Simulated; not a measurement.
A set of 12 reactions (group exchange), with CCSD(T)/CBS values in kJ/mol:

```json
{"reaction": "`O[SiH](O)C[SiH2]Cl` + `F[SiH2]F` → `O[SiH](O)C[SiH](F)F` + `[SiH3]Cl`", "ΔE": "-2.0"}
{"reaction": "`COC[SiH2]O` + `CCCOC` → `CC[SiH2]O` + `COCCOC`", "ΔE": "-15.0"}
{"reaction": "`B[N]([GeH3])CF` + `[ZnH2]` → `F[CH2][ZnH]` + `B[NH][GeH3]`", "ΔE": "-3.4"}
{"reaction": "`F[CH]([SiH3])[ZnH]` + CH₃OH → `O[CH2][ZnH]` + `FC[SiH3]`", "ΔE": "21.9"}
{"reaction": "`C=CBCl` + `C=C(N)S` → `SBCl` + `C=CC(=C)N`", "ΔE": "-91.5"}
{"reaction": "`C[SiH2][SiH](Cl)Cl` + CH₄ → `C[SiH](Cl)Cl` + `C[SiH3]`", "ΔE": "-5.2"}
{"reaction": "`N#C[SiH2]CF` + `BrC1CCCC1` → `FC[SiH2]Br` + `N#CC1CCCC1`", "ΔE": "-96.5"}
{"reaction": "`COB(N)O` + `[SeH]C1=NC1` → `NB(O)[SeH]` + `COC1=NC1`", "ΔE": "70.8"}
{"reaction": "`[AlH2][NH][SiH2]O[SiH3]` + `CCBr` → `[SiH3]CCBr` + `O[SiH2][NH][AlH2]`", "ΔE": "113.9"}
{"reaction": "`COB(N)O[SiH3]` + `CN(C)C` → `CN(C)[SiH3]` + `COB(N)OC`", "ΔE": "86.9"}
{"reaction": "`FBC1(F)C=N1` + `C=C(N)S` → `C=C(N)BF` + `FC1(S)C=N1`", "ΔE": "-7.7"}
{"reaction": "`C[NH][GeH]([F])[F]` + `N=C=CO` → `C[NH][GeH2][F]` + `N=C=C(O)F`", "ΔE": "163.6"}
```

Gas-phase electronic energies from the program, PBE0-D4/def2-TZVP geometries. CCSD(T)/CBS is the MP2 limit (def2-TZVPP, def2-QZVPP) plus CCSD(T) − MP2 in def2-TZVPP, frozen cores. This one scheme is used for every species. DFT in def2-TZVPP. For Br, Ge, Se outer-core shells are correlated without core-valence functions, which leaves a few kJ/mol of doubt a bond. Scalar relativity is left out up to krypton. One conformer a species, not always the lowest.

Task: Give the mean, mean absolute and largest difference (level minus CCSD(T)/CBS, kJ/mol) for: r2SCAN-D4, ωB97X-V, ωB97M-V, B2PLYP, PBE, r2SCAN, MP2/def2-TZVPP, CCSD/def2-TZVPP, CCSD(T)/def2-TZVPP, HF/def2-QZVPP, MP2/def2-QZVPP, SCS-MP2/def2-QZVPP, MP2/CBS(def2), CCSD/CBS(def2). (An estimate is asked.)

Result: the program gave:
| level | mean | mean absolute | largest |
| --- | --- | --- | --- |
| r2SCAN-D4 | -2.0 | 3.4 | -7.9 |
| ωB97X-V | -1.8 | 3.3 | -9.4 |
| ωB97M-V | -2.1 | 3.2 | -8.9 |
| B2PLYP | -0.4 | 1.9 | 4.5 |
| PBE | -5.0 | 6.9 | -21.3 |
| r2SCAN | -2.3 | 3.2 | -8.0 |
| MP2/def2-TZVPP | 1.1 | 2.9 | 7.6 |
| CCSD/def2-TZVPP | 0.4 | 1.9 | 5.6 |
| CCSD(T)/def2-TZVPP | 0.3 | 1.7 | 6.6 |
| HF/def2-QZVPP | 1.9 | 7.0 | 26.7 |
| MP2/def2-QZVPP | 1.1 | 2.6 | 9.7 |
| SCS-MP2/def2-QZVPP | 1.8 | 3.1 | 7.6 |
| MP2/CBS(def2) | 0.9 | 2.7 | 10.0 |
| CCSD/CBS(def2) | 0.1 | 1.2 | 3.4 |

The largest T1 diagnostic in the set is 0.016, for `[ZnH2]` (customary mark 0.02).

CCSD(T)/CBS is a level of theory with its own doubt, and the functionals carry their triple-zeta basis error, so these figures describe this set and don't rank the functionals.

Wall times of runs on species here (3 to 16 atoms): PBE0-D4/def2-TZVPP single point (47 runs), 0.25 to 15 s each on 2 to 8 threads, plus one NVIDIA H100 GPU for 6 of the runs; B97M-V/def2-TZVPP single point (43 runs), 1 to 17 s each on 2 to 8 threads, plus one NVIDIA H100 GPU for 3 of the runs; PBE0-D4/def2-TZVP relaxation (47 runs), 0.85 to 94 s each on 2 to 8 threads, plus one NVIDIA H100 GPU for 6 of the runs; PBE0-D4/def2-TZVP vibrational analysis (43 runs), 1.7 s to 4.1 min each on 2 to 8 threads, plus one NVIDIA H100 GPU for 3 of the runs. They ran on various AMD EPYC, Arm Neoverse and Intel Xeon processors (where recorded). Some hosts and some GPUs were shared, and the program was a development build.
